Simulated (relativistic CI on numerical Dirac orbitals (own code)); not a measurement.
Method of calculation: Dirac-Coulomb-Breit CI, orbitals from a KLI potential per configuration, model QED, unscaled Slater integrals (own radial code, finite nucleus).

Configuration list (outside the closed core [Ar] 3d10): 4s2.4p6, 4s2.4p5.4d, 4s2.4p5.4f, 4s.4p6.4d, 4s.4p6.4f, 4s2.4p5.5s, 4p6.4d.4f, 4s2.4p5.5p, 4s2.4p5.5d, 4s.4p6.5s, 4s2.4p5.5f, 4s2.4p5.5g, 4s.4p6.5p, 4s2.4p5.6s, 4p6.4f.5s, 4s.4p6.5d, 4s2.4p5.6p, 4s.4p6.5f, 4s.4p6.5g, 4s2.4p5.6d, 4s2.4p5.6f, 4p6.4d2, 4p5.4d3, 4p5.4d2.4f, 4p5.4d2.5s, 4p5.4d2.5p, 4p6.4f2, 4p5.4d.4f2, 4p5.4f3, 4p5.4f2.5s, 4p5.4f2.5p, 4p6.4d.5s, 4p5.4d.4f.5s, 4p5.4d.5s2, 4p5.4d.5s.5p. Double excitations out of closed p, d and f shells are left out; levels of such configurations are missing from the list, as are those of other unlisted configurations, and high levels can miss mixing partners. These lack a partner that the ground configuration has and come out too high: 4s2.4p5.5d, 4s2.4p5.5f, 4s2.4p5.5g, 4s2.4p5.6s, 4s2.4p5.6p.

At this charge energies of transitions that change n are usually good to better than 1 %, and those within a shell (Δn = 0) to a few per cent.

Outline of the computed level scheme of Ds LXXV. Lowest level of each configuration: 4s2.4p6 1S_0 at 0.00 eV; 4s2.4p5.4d 3P°_0 at 284.03 eV; 4s2.4p5.4f 3D_1 at 781.70 eV; 4s.4p6.4d 3D_1 at 1364.71 eV; 4s.4p6.4f 3F°_2 at 1859.47 eV; 4s2.4p5.5s 3P°_2 at 1866.46 eV; 4s2.4p5.5p 3P_1 at 1972.31 eV; 4s2.4p5.5d 3P°_0 at 2500.08 eV.

Some strong electric-dipole decays among the lowest 45 levels: 4s2.4p5.5s 1P°_1 → 4s2.4p6 1S_0 (4.9e+13 s⁻¹); 4s2.4p5.4d 3D°_1 → 4s2.4p6 1S_0 (4.1e+13 s⁻¹); 4s.4p6.4d 3D_2 → 4s2.4p5.4d 3F°_3 (3.0e+13 s⁻¹); 4s.4p6.4f 3F°_3 → 4s2.4p5.4f 3G_4 (2.8e+13 s⁻¹); 4s2.4p5.5p 3D_2 → 4s2.4p5.4d 3F°_3 (2.8e+13 s⁻¹); 4s.4p6.4f 3F°_4 → 4s2.4p5.4f 3G_5 (2.7e+13 s⁻¹); 4s.4p6.4d 3D_3 → 4s2.4p5.4d 3F°_4 (2.7e+13 s⁻¹); 4s.4p6.4d 3D_1 → 4s2.4p5.4d 3P°_1 (1.9e+13 s⁻¹).

LS names give the leading component of a level, which can be under half, so a name can repeat, a term be missing and a line seem to break the LS rules.

The calculation behind this needed 6.7 s on one thread of Intel Xeon Platinum 8259CL (Skylake/Cascade Lake). The host was shared with other jobs, which can slow a run.
